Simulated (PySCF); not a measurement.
PySCF was given this input:
```python
from pyscf import gto, scf

mol = gto.Mole()
mol.atom = '''
    O    -1.14257544   -0.76938954   -0.03182750
    B    -0.00770897   -0.03931797   -0.00346985
    O    -0.11414081    1.32224772    0.13027114
    O     1.17041255   -0.70476858   -0.10979414
    H    -1.93446708   -0.23864193    0.04760011
    H     0.69661442    1.82756308    0.14897985
    H     1.96682712   -0.17704808   -0.08842676
'''
mol.basis = 'def2-svp'
mol.verbose = 4
mol.build()

mf = scf.RHF(mol)
mf = mf.density_fit(auxbasis='def2-universal-jkfit')
mf.kernel()
mf.analyze()
```

Question: Give the HOMO energy at the level DF-HF/def2-SVP (PySCF).

Answer: -13.49 eV

Question: Estimate the dipole moment that DF-HF/def2-SVP returns for this input.

Answer: 3.29 D

Question: Estimate the HOMO-LUMO gap that DF-HF/def2-SVP returns for this input.

Answer: 17.56 eV
